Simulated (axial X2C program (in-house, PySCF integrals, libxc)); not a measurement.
## Worked dissociation energy of LiFr⁺: MP2, spin-free

Calculated with an axial X2C code built on PySCF integrals. Spin-free means the one-electron spin-free X2C Hamiltonian. Basis: Fr dyall-cv3z [16s18p12d6f1g], Li dyall-cv3z [7s8p2d] (cores contracted in-house); Gaussian nuclei, density fitting, unrestricted open shells. Masses: Fr 223.020 u, Li 7.016 u.

Molecular state: M_S = 1/2, Λ = 0 (beyond evenly filled blocks: σα).

Correlated methods: 9 electrons correlated (number of frozen shells: Fr 5 s, 4 p, 3 d, 1 f; Li 1 s), 271 virtual spin orbitals or spinors in MP2.

```
E(Fr+) (2M_S = 0, M_L = 0) : -24258.847049 hartree
E(Li) (2M_S = 1, M_L = 0)  : -7.433417 hartree
E(LiFr⁺) at Re             : -24266.295069 hartree
ωe                         : 121.6 cm⁻¹
ωexe                       : 0.884 cm⁻¹
```

(1) Work out De and D0.

The state is a single determinant with fixed occupations, the lowest that a limited PBE0 search found. Dissociation energies refer to the lowest single-determinant-based atoms at the same level and basis.

Each atomic determinant is the lowest at this level and need not be a pure term. Totals compare only within one Hamiltonian and basis.

## Answers

(1) De = -24258.847049 + (-7.433417) − (-24266.295069) = 0.01460 hartree = 0.397 eV. The zero-point energy is ωe/2 − ωexe/4 = 61 cm⁻¹ = 0.008 eV, so D0 = 0.390 eV.

Time and hardware: the calculation behind this (2 atoms in its input) took 6.2 s on one thread of Arm Neoverse V1. The host was shared with other jobs, which can slow a run.
